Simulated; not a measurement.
[W(C7H7)(CO)3]+ (C10H7O3W⁺), relaxed as a triplet with UKS r2SCAN-D4/def2-SVP, starting from the r2SCAN-D4/def2-SVP geometry of the charge +1 singlet. Force threshold 0.03 eV/Å.

In the def2 sets W takes a core potential; there is no spin–orbit coupling. At r2SCAN-D4/def2-SVP a singlet of charge 1 lies 1.83 eV below the triplet, each at its own geometry.

Start:

```xyz
21

W    -0.426   -0.306   -0.379
C    -0.524    1.211    1.446
C    -0.088   -0.025    1.960
C     0.939   -0.880    1.449
C     1.811   -0.682    0.355
C     1.798    0.394   -0.573
C     1.013    1.584   -0.577
C    -0.037    1.922    0.302
H    -1.401    1.647    1.933
H    -0.668   -0.428    2.796
H     1.029   -1.849    1.951
H     2.487   -1.510    0.121
H     2.469    0.277   -1.431
H     1.164    2.253   -1.428
H    -0.599    2.824    0.040
C    -2.270    0.328   -0.976
O    -3.302    0.694   -1.306
C    -1.313   -2.116   -0.085
O    -1.804   -3.135    0.089
C    -0.206   -0.928   -2.302
O    -0.072   -1.275   -3.385
```

Question: Estimate the energy that the relaxation releases and the steps that it takes.

Answer: 9.7 kcal/mol, in 11 steps; 3.6 min on 4 threads of Arm Neoverse V2 on a shared host. No frequencies were taken in this run, so the end may be a saddle point.

Question: Does the start keep its bonding?

Answer: By distances, no bond broke or formed. The bond that changes most is W1–C6, from 2.34 to 2.77 Å (atoms count from 1).

Question: Predict the relaxed structure.

Answer: 
```
atom   x (Å)   y (Å)   z (Å)
  W1  -0.703  -0.352  -0.262
  C2  -0.478   1.211   1.464
  C3  -0.030  -0.034   1.955
  C4   1.009  -0.883   1.433
  C5   1.794  -0.679   0.280
  C6   1.920   0.478  -0.543
  C7   0.969   1.543  -0.617
  C8  -0.017   1.935   0.308
  H9  -1.315   1.667   2.003
 H10  -0.562  -0.425   2.829
 H11   1.125  -1.848   1.934
 H12   2.457  -1.514   0.027
 H13   2.659   0.427  -1.347
 H14   1.075   2.209  -1.481
 H15  -0.581   2.839   0.063
 C16  -2.387   0.362  -1.095
 O17  -3.361   0.773  -1.541
 C18  -1.460  -2.206  -0.064
 O19  -1.903  -3.254   0.075
 C20  -0.243  -0.960  -2.181
 O21   0.032  -1.287  -3.239
```
Bond lengths: 10 × C–W 2.01 to 2.77 Å; 7 × C–C 1.41 to 1.44 Å; 3 × C–O 1.14 to 1.15 Å; 7 × C–H 1.09 to 1.10 Å.
